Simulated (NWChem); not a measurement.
# BH4OF; SMILES of its parts BF.O

```xyz
7

B     -0.6904     0.3072     0.0000
H     -1.3008     0.2098     1.0510
H     -1.3008     0.2098    -1.0510
F      0.3382     1.2197     0.0000
O      0.1657    -1.1764     0.0000
H      0.7489    -1.1722     0.7731
H      0.7489    -1.1722    -0.7731
```
Atoms are numbered in this order, from 1.

Results from NWChem. Pople sets run with spherical d functions. Structure relaxed at the PBE0/def2-SVP level. B3LYP is NWChem's, with the RPA form of VWN correlation. Core excitations by TDA in a window of 1s orbitals, non-relativistic and unshifted: absolute energies depend strongly on the exact-exchange share.

```tsv
level	first 1s excitation (eV)	dipole oscillator strength of the first	first state with f > 0.002 (eV)	dipole oscillator strength of that state
B K edge, B3LYP/cc-pVTZ	182.3	0.0084	182.3	0.0084
B K edge, PBE0/6-311G**	183.2	0.0132	183.2	0.0132
O K edge, PBE/6-311G**	512.2	0.0085	512.2	0.0085
O K edge, B3LYP/def2-TZVP	___	___	___	___
```

**Question.** What belongs in the gaps?

**Answer.** 
- O K edge, B3LYP/def2-TZVP, first 1s excitation (eV): 520.9
- O K edge, B3LYP/def2-TZVP, dipole oscillator strength of the first: 0.0125
- O K edge, B3LYP/def2-TZVP, first state with f > 0.002 (eV): 520.9
- O K edge, B3LYP/def2-TZVP, dipole oscillator strength of that state: 0.0125
